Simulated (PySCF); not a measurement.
## Ce(HCS2)4: one run

Ce(HCS2)4 (singlet). PySCF 2.14.0, RKS TPSS, Ce lcecp-2-SVP with ECP46, S def2-SVP, C def2-SVP, H def2-SVP; non-relativistic Hamiltonian with scalar-relativistic core potentials where named; density fitting; no spin-orbit coupling. Purpose: all atoms moved at random, sigma 0.03 A.

```python
mol = gto.M(atom='''
Ce     0.00003    -0.00030     0.06241
S      1.03115     0.53035     2.57909
S      2.30003     1.70773     0.07195
C      2.18743     1.47155     1.76302
H      2.87253     2.07163     2.43040
S     -2.26830    -0.09395     1.67568
S     -1.02043    -2.61421     0.52246
C     -2.16299    -1.76082     1.49096
H     -2.85633    -2.41732     2.07006
S      2.31466    -1.70789    -0.04404
S      1.04734    -0.55691    -2.59842
C      2.18253    -1.46809    -1.82832
H      2.87884    -2.05840    -2.40451
S     -1.05820     2.61687    -0.53515
S     -2.33054     0.09624    -1.72941
C     -2.22182     1.78884    -1.46447
H     -2.89593     2.39467    -2.06169''',
    basis={'Ce': 'lcecp-2-SVP', 'S': 'def2-SVP', 'C': 'def2-SVP', 'H': 'def2-SVP'},
    ecp={'Ce': 'lcecp-2-SVP'},
    charge=0, spin=0)
mf = dft.RKS(mol, xc='TPSS')
mf.grids.atom_grid = (50, 194)  # f atoms: unpruned, at least (60, 302)
mf = mf.density_fit()  # fitting sets: Ce AutoAux, S def2-universal-JKFIT, C def2-universal-JKFIT, H def2-universal-JKFIT
mf.conv_tol = 1e-08; mf.max_cycle = 55
mf.kernel(dm0)  # dm0: converged density of the relaxed state
mf.nuc_grad_method().kernel()
```

Run from Python with OMP_NUM_THREADS=4; the lines above give its settings. Where DIIS fails, smearing, a level shift and second-order steps follow.
It took 48 s on 4 threads of Arm Neoverse N1, on a shared host, from an already converged density.

**Question.** What does the SCF print?

**Answer.** 
```
init E= -3378.21823591772
cycle= 1 E= -3378.25521093846  delta_E= -0.037  |g|= 0.188  |ddm|= 0.592
cycle= 2 E= -3378.11356796274  delta_E= 0.142  |g|= 0.638  |ddm|= 1.21
cycle= 3 E= -3378.26467367941  delta_E= -0.151  |g|= 0.112  |ddm|= 0.985
cycle= 4 E= -3378.26810929193  delta_E= -0.00344  |g|= 0.0377  |ddm|= 0.17
...
cycle= 10 E= -3378.26856580881  delta_E= -1.39e-08  |g|= 0.000103  |ddm|= 0.000454
cycle= 11 E= -3378.26856581231  delta_E= -3.51e-09  |g|= 3.8e-05  |ddm|= 0.000201
Extra cycle  E= -3378.26856580754  delta_E= 4.77e-09  |g|= 0.000119  |ddm|= 0.000242
converged SCF energy = -3378.26856580754
```

The large-core potential holds the 4f shell empty.

**Question.** What are the Mulliken charges and spins?

**Answer.** 
```
atom  charge (e)  spin (e)
 Ce1       1.015     0.000
  S2      -0.178     0.000
  S3      -0.115     0.000
  C4      -0.089     0.000
  H5       0.131     0.000
  S6      -0.130     0.000
  S7      -0.161     0.000
  C8      -0.086     0.000
  H9       0.126     0.000
 S10      -0.166     0.000
 S11      -0.130     0.000
 C12      -0.069     0.000
 H13       0.113     0.000
 S14      -0.171     0.000
 S15      -0.131     0.000
 C16      -0.073     0.000
 H17       0.114     0.000
```

**Question.** What forces act on the atoms (eV/Å)?

**Answer.** 
```
Ce   0.16 -0.17 -0.87
S    0.02 -0.19  0.19
S   -0.05 -0.29  0.73
C    0.43  0.98 -0.06
H   -0.32 -0.46 -0.58
S   -0.28  0.20  0.16
S   -0.29  0.52  0.12
C    0.14 -1.00  0.06
H    0.15  0.40 -0.17
S   -0.35  0.55 -2.03
S   -0.78  0.80 -0.28
C    0.30 -0.80  2.94
H    0.59 -0.34 -0.46
S   -0.09 -0.41  0.12
S    0.32  0.67  0.59
C    0.53 -0.88 -0.31
H   -0.49  0.41 -0.16
```
Forces carry noise of the integration grid, about 0.01 to 0.03 eV/Å.

**Question.** How does its energy compare with the relaxed singlet of charge +0 in vacuum?

**Answer.** It lies 0.327 eV higher.
